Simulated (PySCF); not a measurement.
This PySCF input asks for the NMR shieldings of SMILES B[As]1CC/C(=C/C)C1, C₆H₁₂AsB; the geometry comes from GFN2-xTB.

```python
import basis_set_exchange as bse
import numpy as np
from pyscf import gto, dft
from pyscf.prop import nmr

atoms = """
B     2.761077    1.183218   -0.038729
As    1.611995    0.890091   -1.636433
C     1.427001   -1.086869   -1.437583
C     0.642600   -1.269395   -0.144409
C    -0.498614   -0.289479   -0.130484
C    -1.698113   -0.577260    0.359086
C    -2.840751    0.389799    0.400527
C    -0.165786    1.047763   -0.728484
H     2.581825    2.091567    0.680234
H     3.701030    0.512367    0.161114
H     0.864790   -1.497323   -2.281322
H     2.396229   -1.586371   -1.400771
H     0.278933   -2.292799   -0.022559
H     1.300455   -1.038937    0.704757
H    -1.884605   -1.561493    0.768068
H    -3.723390   -0.071050    0.835240
H    -3.090584    0.734886   -0.603888
H    -2.583521    1.269742    0.991846
H    -0.146563    1.826189    0.040341
H    -0.939156    1.336034   -1.448668
"""
names = dict.fromkeys(["B", "As", "C", "H"], "pcSseg-1")
basis = {el: gto.basis.parse(bse.get_basis(n, elements=[el], fmt="nwchem")) for el, n in names.items()}
mol = gto.M(atom=atoms, basis=basis, charge=0, verbose=0)
mf = dft.RKS(mol, xc="PBE0")
mf.grids.level = 2
mf.grids.alignment = dft.numint.BLKSIZE   # the property module wants whole blocks of grid points
mf.conv_tol = 1e-9
mf.kernel()

calc = nmr.RKS(mf)   # GIAO
C = mf.mo_coeff
Co = C[:, mf.mo_occ > 0]
resp = mf.gen_response(singlet=True, hermi=2)
def vind(x):   # induced exchange potential for any number of trial vectors
    d = np.einsum("pi,xij,qj->xpq", C, 2 * x.reshape(-1, C.shape[1], Co.shape[1]), Co, optimize=True)
    return np.einsum("xpq,pi,qj->xij", resp(d - d.transpose(0, 2, 1)), C, Co, optimize=True).ravel()
mo1, _ = nmr.rhf.solve_mo1(calc, with_cphf=vind)
sigma = calc.kernel(mo1)
for i, s in enumerate(sigma):   # ppm
    print("%2d %-2s %9.2f" % (i, mol.atom_pure_symbol(i), np.trace(s) / 3))
```

Problem. What does it print?

Solution. 
```
 0 B     -13.61
 1 As   1332.13
 2 C     152.38
 3 C     133.85
 4 C      35.62
 5 C      61.49
 6 C     170.72
 7 C     157.92
 8 H      21.64
 9 H      21.33
10 H      30.01
11 H      29.07
12 H      29.13
13 H      30.04
14 H      25.67
15 H      29.98
16 H      29.91
17 H      29.97
18 H      28.82
19 H      28.85
```

These numbers come from an equivalent density-fitted implementation of the same equations, which agrees with the script to about 0.01 ppm for H and up to a few tenths of a ppm for heavy atoms, so last digits may differ.

Relativistic effects, spin–orbit coupling among them, are left out; they matter for As and for the light atoms bonded to it.

Size and cost of the density-fitted run: 220 basis functions, 87 s wall time on 1 thread of an Arm Neoverse V1, shared host; peak memory 1.1 GiB.
